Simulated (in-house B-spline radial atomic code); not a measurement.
Ionisation energies along the 5-electron series, configuration [He] 2s2 2p1, as differences of self-consistent energies. NIST's values go from ground level to ground level; the uncertainty of those that are theory runs from under 0.1 % in few-electron ions to several per cent in heavy many-electron ones. Computed with a radial B-spline atomic code at the basis-set limit: non-relativistic Hartree-Fock, average of the configuration, point nuclei.

For ions that NIST doesn't list, the configuration is carried over from the isoelectronic series.

This level leaves out relativity, spin-orbit splitting included, which matters for heavy ions.

```
   ion  configuration after  ionisation energy (eV)  IE/(q+1)² (eV)  -ε less Coulomb ΔSCF (eV)  tabulated value (eV)    tabulated kind  computed minus tabulated (eV)
 No97+             [He] 2s2                 33294.0          3.4667                    0.69658                 41200  tabulated theory                          -7906
 Lr98+             [He] 2s2                 33970.5           3.466                    0.69663                 42300  tabulated theory                          -8329
 Rf99+             [He] 2s2                       ?               ?                          ?                     ?  tabulated theory                              ?
Db100+             [He] 2s2                 35344.0          3.4648                    0.69674                 44500  tabulated theory                          -9156
Sg101+             [He] 2s2                       ?               ?                          ?                     ?  tabulated theory                              ?
Bh102+             [He] 2s2                 36744.6          3.4635                    0.69684                 46900  tabulated theory                         -10155
Hs103+             [He] 2s2                 37455.2          3.4629                    0.69688                 48100  tabulated theory                         -10645
Mt104+             [He] 2s2                 38172.5          3.4624                    0.69693                 49400  tabulated theory                         -11227
Ds105+             [He] 2s2                       ?               ?                          ?                     ?  tabulated theory                              ?
Rg106+             [He] 2s2                 39627.6          3.4612                    0.69702                     -                 -                              -
Cn107+             [He] 2s2                 40365.3          3.4607                    0.69707                     -                 -                              -
Fl109+             [He] 2s2                 41861.2          3.4596                    0.69715                     -                 -                              -
Mc110+             [He] 2s2                 42619.4          3.4591                     0.6972                     -                 -                              -
Lv111+             [He] 2s2                 43384.3          3.4586                    0.69724                     -                 -                              -
Ts112+             [He] 2s2                 44156.1          3.4581                    0.69728                     -                 -                              -
Og113+             [He] 2s2                 44934.6          3.4576                    0.69732                     -                 -                              -
```

Question: Fill in the row of Rf99+.

Answer: ionisation energy (eV): 34653.9; IE/(q+1)² (eV): 3.4654; -ε less Coulomb ΔSCF (eV): 0.69669; tabulated value (eV): 43400; computed minus tabulated (eV): -8746.

Question: Fill in the row of Sg101+.

Answer: ionisation energy (eV): 36040.9; IE/(q+1)² (eV): 3.4641; -ε less Coulomb ΔSCF (eV): 0.69679; tabulated value (eV): 45700; computed minus tabulated (eV): -9659.

Question: Fill in the row of Ds105+.

Answer: ionisation energy (eV): 38896.6; IE/(q+1)² (eV): 3.4618; -ε less Coulomb ΔSCF (eV): 0.69698; tabulated value (eV): 50700; computed minus tabulated (eV): -11803.

Cost: 32 timed runs behind this needed 0.01 to 0.07 s of wall time each (median 0.02 s), on one thread (processor not recorded).
